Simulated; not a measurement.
All-electron atom: B II in 1s1.5 2s2 3s0.5 (fractional occupations, a model configuration).

Method: Dirac Kohn-Sham, LDA (Slater exchange, Perdew-Zunger correlation), spin-unpolarised, spherical densities, point nucleus; computed with a radial shooting solver on a logarithmic mesh with Libxc functionals.

Energy parts (eV):
part                     energy
total                  -554.636
kinetic                 551.205
electron-nucleus      -1232.361
Hartree                 197.477
exchange-correlation    -70.957

Orbitals (lengths in bohr, moments of r in powers of bohr; <r^-3> diverges for s and p1/2):
orbital  occ.  eigenvalue (eV)   <1/r>     <r>  <r^-3>   <r^2>  small-component weight
1s1/2     1.5        -217.8289   4.745  0.3209       -  0.1392                3.00e-04
2s1/2       2         -24.8456  0.8980   1.617       -   3.093                4.24e-05
2p1/2       0         -19.0398  0.8365   1.552       -   2.981                3.75e-05
2p3/2       0         -19.0314  0.8360   1.552   1.827   2.983                3.75e-05
3s1/2     0.5          -6.2300  0.2874   4.812       -   26.28                9.41e-06
4s1/2       0          -2.2898  0.1429   9.916       -   111.2                4.18e-06

The highest occupied level is 3s1/2 at -6.230 eV. The configuration is held as typed, so some empty levels lie below it. The density falls to 0.001 e/bohr^3 at r = 3.57 bohr.

Run time: the calculation behind this took 0.03 s on one thread (processor not recorded).
